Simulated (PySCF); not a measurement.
## TDDFT excited states: C2H9GeNOSi

Species: C2H9GeNOSi.
Numbering: `[CH3:1]/[N:2]=[CH:3]\[SiH2:4][O:5][GeH3:6]` (hydrogens: H7, H8, H9 on C1; H10 on C3; H11, H12 on Si4; H13, H14, H15 on Ge6)

Computed with TDDFT wB97X-D/def2-SVPD, vertical, gas phase, core orbitals frozen in the response (PySCF). Isolated species at its PBE0-D3(BJ)/def2-SVP geometry (one conformer only). Relativistic effects, spin–orbit coupling among them, are left out although an element past zinc is present. Torsions of this conformer, `[CH3:1]/[N:2]=[CH:3]\[SiH2:4][O:5][GeH3:6]`: N2–C3–Si4–O5 -178°, C3–Si4–O5–Ge6 70°.

Question: What does the calculation give for the low-lying excited states?

Answer: 

```csv
state,E (eV),λ (nm),f,|μ| (D),"main configurations (H = HOMO, L = LUMO)"
S1,4.10,302.7,0.0000,0.05,H→L (95%)
S2,6.22,199.3,0.0031,0.36,"H→L+1 (72%), H→L+4 (10%)"
S3,6.86,180.6,0.013,0.70,"H→L+3 (41%), H→L+2 (32%), H→L+4 (8%)"
S4,7.13,173.9,0.178,2.57,H-1→L (88%)
S5,7.30,169.9,0.014,0.71,"H-2→L+1 (43%), H-1→L+1 (34%)"
S6,7.42,167.0,0.037,1.14,"H→L+4 (35%), H-3→L+1 (21%), H-3→L (10%)"
S7,7.47,166.0,0.019,0.82,"H-2→L (34%), H-3→L (21%), H-5→L (19%)"
S8,7.52,164.9,0.0036,0.35,"H→L+5 (29%), H→L+3 (20%), H-3→L+1 (19%)"
S9,7.69,161.3,0.126,2.08,"H-2→L (45%), H-3→L (31%)"
S10,7.72,160.7,0.090,1.75,"H→L+2 (38%), H→L+5 (30%), H→L+3 (12%)"
```

Triplets, Tamm–Dancoff:

```csv
state,E (eV),λ (nm),"main configurations (H = HOMO, L = LUMO)"
T1,3.36,369.4,H→L (93%)
T2,4.61,268.9,"H-1→L (63%), H-2→L (19%)"
T3,6.01,206.2,"H→L+1 (67%), H→L+4 (13%)"
T4,6.76,183.5,"H→L+3 (34%), H→L+2 (24%), H→L+4 (11%)"
```

The lowest singlet comes at 303 nm (395 kJ/mol) in the ultraviolet; it is dark (f under 0.0005); its leading configuration is HOMO→LUMO (95%). The most intense listed level is S4 at 7.13 eV (174 nm, f = 0.178), 3.04 eV above S1. Löwdin shares by element: HOMO nitrogen 48%, carbon 24%, silicon 10% (atoms not listed hold the other 18%); LUMO nitrogen 31%, carbon 31% or more, silicon 15%, hydrogen 5% or more (atoms not listed hold the other 18%). Of the 10 states listed, 7 reach f = 0.01 and 1 stays under 0.0005. Weighted by f, the mean energy of these states is 7.41 eV. The listed states span 3.62 eV, and the widest gap between neighbours is 2.12 eV (S1 to S2). All these states lie below the vertical ionisation energy of 8.90 eV (ΔSCF). The window holds the lowest 10 singlets.

The TDDFT wB97X-D/def2-SVPD run behind this (15 atoms in its input) took 58 s of wall time on one thread of AMD EPYC 9R45, with a peak memory of 0.99 GiB. The host was shared with other jobs, which can slow a run.
